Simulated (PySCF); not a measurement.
Spinor energies of Bh⁸⁴⁺ (bohrium, charge +84)

Start: [Ar] 3d5; 3d3/2 filled at m_j = -3/2, -1/2, +1/2, +3/2; 3d5/2 filled at m_j = +5/2. Calculated with PySCF 2.14 in an uncontracted even-tempered set (14 s from 36 bohr⁻², ratio 2.8; 13 p from 47 bohr⁻², ratio 2.8; 8 d from 47 bohr⁻², ratio 2.8; 3 f from 150 bohr⁻², ratio 3): generalised Hartree-Fock with the X2C-1e Hamiltonian and a Gaussian nucleus; one run each with spin-orbit coupling (SO) switched off, then screened by Boettger's factors.

```csv
spinor shell,electrons,"ε, spin-free (eV)","ε, screened SO (eV)",weight of nominal j (screened SO),"rms radius, screened SO (bohr)"
1s1/2,2,-177432.0,-177200.3,1.000,0.0118
2s1/2,2,-41176.4,-41094.1,1.000,0.0481
2p1/2,2,-33660.4,-40123.4,1.000,0.0396
2p3/2,4,-33660.4,-31653.0,1.000,0.0510
3s1/2,2,-15567.7,-15542.2,1.000,0.121
3p1/2,2,-13452.0,-15154.3,1.000,0.113
3p3/2,4,-13452.0,-12897.1,1.000,0.135
3d3/2,4,-12195.8,-12409.0,1.000,0.113
3d5/2,1,-12195.8,-11987.7,1.000,0.118
```

```
   quantity     spin-free   screened SO
E (hartree)  -32918.84765  -33190.22142
        M_J           5/2           5/2
       ⟨J²⟩         8.750         8.751
       ⟨L²⟩         0.000         7.661
       ⟨S²⟩         8.750         2.776
```

Each row is a mean over spinors that exchange with the open shell spreads, by up to 42.859 eV (3p3/2).

Breit and QED terms are absent; they matter most for the inner s and p1/2 levels.

Densities and radii are taken from the X2C orbitals without a picture-change correction, which distorts them close to the nucleus.

Without spin-orbit coupling the j labels of p, d and f shells carry no meaning; the spin-free column gives the mean over the occupied spinors of each nl shell.

Of two timed runs behind this, the shorter needed 4.5 s of wall time and the longer 9.9 s, on one thread of Intel Xeon Platinum 8488C. The hosts were shared with other jobs, which can slow a run. Work shared with other runs, such as the integrals, isn't counted.
